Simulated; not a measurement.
Species: Bk93+. Configuration: [He] 2s2.

Calculated with a radial shooting solver on a logarithmic mesh with Libxc functionals: scalar-relativistic Kohn-Sham, PBEsol, spin-polarised, spherical densities, finite nucleus; Fermi nuclear charge, rms radius 5.82 fm (estimated from 0.836 A^(1/3) + 0.57 fm).

Energy parts (Ry):
part                       energy
total                 -27333.5050
kinetic                37693.9474
electron-nucleus      -65413.6024
Hartree                  582.0172
exchange-correlation    -195.8671

Orbitals (lengths in bohr, moments of r in powers of bohr; r(max) is where P^2 peaks; r(90%) holds 90 % of the orbital's charge):
orbital	occ.	eigenvalue (Ry)	r(90%)	<r>	r(max)	<r^2>
1s	2	-10692.50	0.0234	0.01256	0.007351	0.0002231
2s	2	-2711.317	0.0798	0.05115	0.04351	0.003113

The highest occupied level is 2s at -36889 eV. The density falls to 0.001 e/bohr^3 at r = 0.21 bohr. The electron density at the nucleus is 1.023e+07 e/bohr^3 (large components only).

Cost: the calculation behind this took 0.06 s of wall time on one thread (processor not recorded).
